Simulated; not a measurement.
Ga, 31 electrons, occupied as [Ar] 3d10 4s2 4p1. All-electron calculation, scalar-relativistic Kohn-Sham, SOGGA, spin-polarised, spherical densities, point nucleus; open shells are filled with parallel spins first. Program: a radial shooting solver on a logarithmic mesh with Libxc functionals.

Unscreened Slater integrals over Kohn-Sham orbitals (eV). They are taken over the spin-up orbitals.

integral,value
"F0(4p,4p)",7.3778
"F2(4p,4p)",3.6862
"F0(4p,4s)",8.5366
"G1(4p,4s)",5.1367
"F0(4p,3d)",9.8955
"F2(4p,3d)",1.6182
"G1(4p,3d)",0.63176
"G3(4p,3d)",0.50811
"F0(4p,3p)",9.9846
"F2(4p,3p)",1.2823
"G0(4p,3p)",0.27736
"G2(4p,3p)",0.31072
"F0(4s,4s)",10.471
"F0(4s,3d)",13.478
"G2(4s,3d)",1.3384
"F0(4s,3p)",13.689
"G1(4s,3p)",0.70766
"F0(3d,3d)",31.320
"F2(3d,3d)",14.351
"F4(3d,3d)",8.9030
"F0(3d,3p)",33.485
"F2(3d,3p)",15.707
"G1(3d,3p)",19.337
"G3(3d,3p)",11.741
"F0(3p,3p)",36.212
"F2(3p,3p)",18.059

Derived for the open shells (J is the average intra-shell exchange parameter used in DFT+U). 4p: J = F2/5 = 0.7372 eV.

The run behind this took 0.12 s on one thread (processor not recorded).
